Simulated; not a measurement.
C2H8O2Si can be A, `C[SiH2]OCO`, or B, `CO[SiH2]OC`.

Calculated with an electronic-structure code (gas phase, PBE0-D4/def2-TZVP geometries, no zero-point term in ΔE). CCSD(T)/CBS is the MP2 limit (def2-TZVPP, def2-QZVPP) plus CCSD(T) − MP2 in def2-TZVPP, frozen cores. Functionals use def2-TZVPP. B3LYP here is the variant with VWN-RPA as its local correlation; programs differ in this. Each species was taken in one conformer, which may not be the lowest.

Task: Which is lower in electronic energy at CCSD(T)/CBS, and by how much? (Estimate.)

Result: The calculation gave: B, by 55.8 kJ/mol.

Task: Give E(B) − E(A) in kJ/mol with CCSD/def2-TZVPP, B2PLYP, PBE0-D4, MP2/def2-TZVPP, r2SCAN-D4, B3LYP-D4, ωB97M-V. (Estimate.)

Result: the program gave: CCSD/def2-TZVPP -57.1, B2PLYP -59.3, PBE0-D4 -46.9, MP2/def2-TZVPP -55.8, r2SCAN-D4 -50.6, B3LYP-D4 -59.7, ωB97M-V -52.7. None reverses the order clearly.

Largest T1 diagnostic: 0.011.

In def2-TZVPP, CCSD(T) changes the Hartree–Fock value by +15.4 kJ/mol (the triples alone add +2.1 kJ/mol) and MP2 changes it by +14.6 kJ/mol.

Wall-clock times of runs on species here (13 atoms): PBE0-D4/def2-TZVPP single point (2 runs), 2.6 to 3.3 s each; PBE0-D4/def2-TZVP vibrational analysis, 3.4 min. They ran on 4 threads of Arm Neoverse V2 or Intel Xeon Platinum 8259CL. The hosts were shared with other jobs. The program was a development build.
